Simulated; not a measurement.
Effect of the nuclear size on neutral curium, [Rn] 5f7 6d1 7s2. All-electron calculation, Dirac Kohn-Sham, LDA (Slater exchange, Perdew-Wang correlation), spin-unpolarised, spherical densities, finite nucleus; open shells are shared between the two j in proportion to 2j + 1; Fermi nuclear charge, rms radius 5.8153 fm. Program: a radial shooting solver on a logarithmic mesh with Libxc functionals. The rms radius is varied about that value; shifts are against it.

rms radius (fm)  total energy shift (eV)  density at nucleus (e/bohr^3)  1s1/2 shift (meV)  2s1/2 shift (meV)  6s1/2 shift (meV)  6p1/2 shift (meV)  7s1/2 shift (meV)  6d5/2 shift (meV)  7p1/2 (empty) shift (meV)
4.943                               -150                      9.557e+06             -57200             -10100              -32.8              0.492              -2.20               1.89                      0.829
5.5362                             -48.9                      8.903e+06             -18700              -3290              -10.7              0.159             -0.717              0.616                      0.271
5.8153                                 0                      8.633e+06              0.000              0.000              0.000              0.000              0.000              0.000                      0.000
6.0886                              48.8                      8.388e+06              18600               3280               10.7             -0.156              0.714             -0.614                     -0.270
7.1819                               252                      7.561e+06              96300              16900               55.2             -0.784               3.69              -3.17                      -1.39

Slopes of the eigenvalues against <r^2> in GHz/fm^2, as finite differences over the two radii next to the reference (eigenvalue slopes, not the field-shift constants of lines): 1s1/2 1410000, 2s1/2 247000, 6s1/2 806, 6p1/2 -11.8, 7s1/2 53.9, 6d5/2 -46.3, 7p1/2 (empty) -20.3.

Cost: 5 timed runs behind this needed 0.25 s of wall time each, on one thread (processor not recorded).
